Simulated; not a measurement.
Reactions of `BOC([SiH3])[SiH3]`.

Calculated with an electronic-structure code (gas phase, PBE0-D4/def2-TZVP geometries, no zero-point term in ΔE). CCSD(T)/CBS is the MP2 limit (def2-TZVPP, def2-QZVPP) plus CCSD(T) − MP2 in def2-TZVPP, frozen cores. This one scheme is used for every species, atoms too. DFT in def2-TZVPP. No spin–orbit coupling; open shells (•) take unrestricted orbitals. Spin–orbit coupling would lower the free atoms: a little for B, C, O, Si. Elements past krypton have def2 core potentials. Bonds to Br, Cd, I, Y are less sure, by a few kJ/mol each and by 10 to 20 or more in all where they break to atoms, as the def2 sets lack core-valence functions. Scalar relativity is left out up to krypton. One conformer a species, not always the lowest.

```tsv
reaction	B2PLYP (eV)	CCSD(T)/CBS(def2) (eV)
`BOC([SiH3])[SiH3]` + HI → `[SiH3]C([SiH3])I` + `BO`	-0.74	-0.87
`BOC([SiH3])[SiH3]` + CH₄ → `BOC(C)[SiH3]` + SiH₄	0.27	0.29
`BOC([SiH3])[SiH3]` → `B[SiH2]OC[SiH3]`	0.83	0.82
`BOC([SiH3])[SiH3]` → `BOC[SiH3]` + `[SiH2]`	2.26	2.35
`BOC([SiH3])[SiH3]` + `[NH2][AlH][Cl]` → `[SiH3][NH][AlH][Cl]` + `BOC[SiH3]`	-0.66	-0.62
`BOC([SiH3])[SiH3]` → `[SiH3]BOC[SiH3]`	0.16	0.17
`BOC([SiH3])[SiH3]` → B• + C• + 9 H• + O• + 2 Si•	48.59	49.11
`BOC([SiH3])[SiH3]` + `C[N](C)[Y]([OH])[OH]` → `C[N](C)[Y]([OH])[O][SiH3]` + `BOC[SiH3]`	-1.35	-1.28
`BOC([SiH3])[SiH3]` + `N[SiH](F)Br` → `F[SiH](Br)N[SiH3]` + `BOC[SiH3]`	-0.69	-0.66
`BOC([SiH3])[SiH3]` + `[OH][Cd][F]` → `[F][Cd][O][SiH3]` + `BOC[SiH3]`	-1.25	-1.16
```

Largest T1 diagnostic: 0.017, for `[OH][Cd][F]`.

Wall times of runs on species here (2 to 17 atoms): PBE0-D4/def2-TZVPP single point (19 runs), 0.25 to 5.5 s each on 2 to 4 threads, plus one NVIDIA H100 GPU for 2 of the runs; CCSD(T)/def2-TZVPP single point (19 runs), 0.35 s to 18 min each on 2 to 4 threads, plus one NVIDIA H100 GPU for 3 of the runs. They ran on various AMD EPYC and Arm Neoverse processors (where recorded). Some hosts and some GPUs were shared, and the program was a development build.
